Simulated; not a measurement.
The numbers below are computed, except where a source is named.
Isoelectronic series with 24 electrons, all held in the configuration [Ar] 3d6, which need not be the ground one along the series. Code: a radial shooting solver on a logarithmic mesh with Libxc functionals. Model: scalar-relativistic Kohn-Sham, PBE, spin-polarised, spherical densities, point nucleus; open shells are filled with parallel spins first (spin-orbit coupling, left out, can overturn this in heavy ions). Total energies (hartree) and mean radii <r> (bohr) (* marks an orbital that is empty in some or all of the ions):

ion,E (hartree),4s down*,4s up*,3d down,3d up,3p down
Tb41+,-10455.1488,0.4479,0.4469,0.2024,0.2017,0.2263
Er44+,-11578.7452,0.4206,0.4198,0.1909,0.1903,0.2136
Lu47+,-12769.3632,0.3962,0.3954,0.1806,0.1801,0.2022
W50+,-14029.1745,0.3741,0.3734,0.1713,0.1709,0.1918
Ir53+,-15360.6015,0.3540,0.3534,0.1630,0.1626,0.1824
Hg56+,-16766.3565,0.3357,0.3351,0.1553,0.1550,0.1737
Bi59+,-18249.4905,0.3188,0.3183,0.1484,0.1480,0.1658
Rn62+,-19813.4534,0.3032,0.3028,0.1420,0.1417,0.1584
Ac65+,-21462.1706,0.2888,0.2884,0.1361,0.1358,0.1517
U68+,-23200.1413,0.2753,0.2749,0.1306,0.1304,0.1454
Am71+,-25032.5655,0.2627,0.2623,0.1256,0.1254,0.1395
Cf74+,-26965.5129,0.2509,0.2505,0.1209,0.1207,0.1340
Md77+,-29006.1502,0.2397,0.2394,0.1165,0.1163,0.1289
Rf80+,-31163.0550,0.2291,0.2288,0.1124,0.1122,0.1240
Bh83+,-33446.6595,0.2190,0.2187,0.1086,0.1084,0.1195
Ds86+,-35869.8986,0.2094,0.2091,0.1050,0.1048,0.1152
Lv92+,-41205.9813,0.1911,0.1909,0.09837,0.09823,0.1073

Run times: 17 timed runs behind this took 0.15 to 0.17 s of wall time each (median 0.16 s), on one thread (processor not recorded).
